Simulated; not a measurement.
Fr LXXXVI, 2 electrons, occupied as [He] (the NIST ground configuration).

Method: Dirac Kohn-Sham, PBE, spin-unpolarised, spherical densities, finite nucleus; Fermi nuclear charge, rms radius 5.6951 fm; computed with a radial shooting solver on a logarithmic mesh with Libxc functionals.

Energy parts (eV):
total: -230380.66
kinetic: 296547.91
electron-nucleus: -528693.62
Hartree: 3535.61
exchange-correlation: -1770.56

Orbitals (lengths in bohr, moments of r in powers of bohr; r(max) is where P^2 peaks; r(90%) holds 90 % of the orbital's charge):
orbital  occ.  eigenvalue (eV)  r(90%)    r(max)  small-component weight
1s1/2       2        -113660.3  0.0271  0.008930                1.13e-01

The highest occupied level is 1s1/2 at -113660 eV. The electron density at the nucleus is 3.338e+06 e/bohr^3. Summed over all electrons, <r^2> = 0.0006047 bohr^2, which gives a Langevin (diamagnetic) susceptibility term of -0.000479 x 10^-6 cm^3/mol. For comparison, the ionisation energy in NIST's Atomic Spectra Database is 113821.9 eV (theoretical). In exact Kohn-Sham theory the highest level is minus the ionisation energy, but local and semilocal functionals leave it too shallow, through self-interaction and a potential that decays too fast; potentials with the right tail come closer. The density falls to 0.001 e/bohr^3 at r = 0.11 bohr.

Run time: the run behind this took 0.02 s of wall time on one thread (processor not recorded).
